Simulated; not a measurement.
Coupled-cluster diagnostics for VSCl3.

Geometry of the singlet (PBE0-D4/def2-SVP):

```xyz
5

V    -0.005    0.000   -0.004
S    -1.497   -0.059   -1.284
Cl    0.208    1.995    0.679
Cl    1.753   -0.639   -1.001
Cl   -0.460   -1.297    1.610
```

Correlated methods freeze 25 core orbitals; core or outer-core shells of V are correlated, in sets that lack core-valence functions. The geometry of the singlet was relaxed on an unsound state (restricted singlet, unstable towards broken spin symmetry at other levels and untested here).

(1) Estimate the CCSD(T) correlation energy, the shares of MP2 and (T), T1 and the reference's ⟨S²⟩ for: charge 0, singlet, own geometry in def2-TZVP; and the rough time on 4 threads of Arm Neoverse V2 on a shared host.

Answers

(1) 
```json
{"state": "charge 0, singlet, own geometry", "basis": "def2-TZVP", "correlation (eV)": "-37.747", "MP2 share (%)": "98.6", "(T) share (%)": "7.6", "T1": "0.037", "⟨S²⟩ (pure)": "0.00 (0.00)", "wall time": "85 s", "remarks": "restricted SCF unstable"}
```
Customary marks for T1 are 0.02 (closed shells), 0.045 (open shells) and about 0.05 (3d metals). T1 exceeds 0.02 in 1 of 1 rows and 0.045 in 0; the higher it lies, the less the single-reference result can be trusted.
